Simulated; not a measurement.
Cr0.75+, 23.25 electrons, occupied as [Ar] 4s(up 0.5, down 0.5) 3d(up 4.25, down 0) (fractional occupations, a model configuration). Method: scalar-relativistic Kohn-Sham, r2SCAN, spin-polarised, spherical densities, finite nucleus; meta-GGA in the generalised Kohn-Sham scheme; Fermi nuclear charge, rms radius 3.6452 fm; computed with a radial shooting solver on a logarithmic mesh with Libxc functionals.

Unscreened Slater integrals over Kohn-Sham orbitals (hartree). They are taken over the spin-up orbitals.

integral,value
"F0(4s,4s)",0.30538
"F0(4s,3d)",0.38087
"G2(4s,3d)",0.055681
"F0(4s,3p)",0.39327
"G1(4s,3p)",0.024005
"F0(4s,3s)",0.39535
"G0(4s,3s)",0.016881
"F0(3d,3d)",0.73035
"F2(3d,3d)",0.33070
"F4(3d,3d)",0.20442
"F0(3d,3p)",0.82061
"F2(3d,3p)",0.38129
"G1(3d,3p)",0.47432
"G3(3d,3p)",0.28481
"F0(3d,3s)",0.84238
"G2(3d,3s)",0.35744
"F0(3p,3p)",0.94206
"F2(3p,3p)",0.47199
"F0(3p,3s)",0.97072
"G1(3p,3s)",0.64441
"F0(3s,3s)",1.0023

Derived for the open shells (J is the average intra-shell exchange parameter used in DFT+U). 3d: Racah B = F2/49 - 5 F4/441 = 0.004431 hartree, C = 35 F4/441 = 0.01622 hartree, C/B = 3.66, F4/F2 = 0.618, J = (F2 + F4)/14 = 0.03822 hartree.

Time and hardware: the run behind this took 0.23 s (wall time) on one thread (processor not recorded).
